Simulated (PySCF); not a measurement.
## Trend along the halogens: MBr molecules

PBE with double-zeta basis sets in PySCF, for the lowest determinant that a PBE0 search found; no spin–orbit coupling. De refers to high-spin ground-configuration atoms. A positive dipole means M(−)Br(+).

```json
{"M": "F", "basis": "def2-SVP", "state (unpaired electrons)": "singlet (closed shell)", "Re (Å)": "1.801", "ωe (cm⁻¹)": "641", "De (eV)": "3.03", "μ (D)": "1.48"}
{"M": "Cl", "basis": "cc-pVDZ-PP/cc-pV(D+d)Z", "state (unpaired electrons)": "singlet (closed shell)", "Re (Å)": "2.182", "ωe (cm⁻¹)": "416", "De (eV)": "2.52", "μ (D)": "0.65"}
{"M": "I", "basis": "def2-SVP", "state (unpaired electrons)": "singlet (closed shell)", "Re (Å)": "2.520", "ωe (cm⁻¹)": "256", "De (eV)": "2.29", "μ (D)": "-0.80"}
{"M": "At", "basis": "def2-SVP", "state (unpaired electrons)": "singlet (closed shell)", "Re (Å)": "2.621", "ωe (cm⁻¹)": "227", "De (eV)": "2.23", "μ (D)": "-1.43"}
```

The shortest bond is that of BrF (1.801 Å), the longest that of AtBr (2.621 Å).

The rows differ in basis set, which adds steps of its own.

Down a group the atoms grow and get heavier, so bonds lengthen and wavenumbers fall; this series shows no clear exception.

These are scalar-relativistic numbers at best; spin–orbit coupling would shift them, the dissociation energy most.
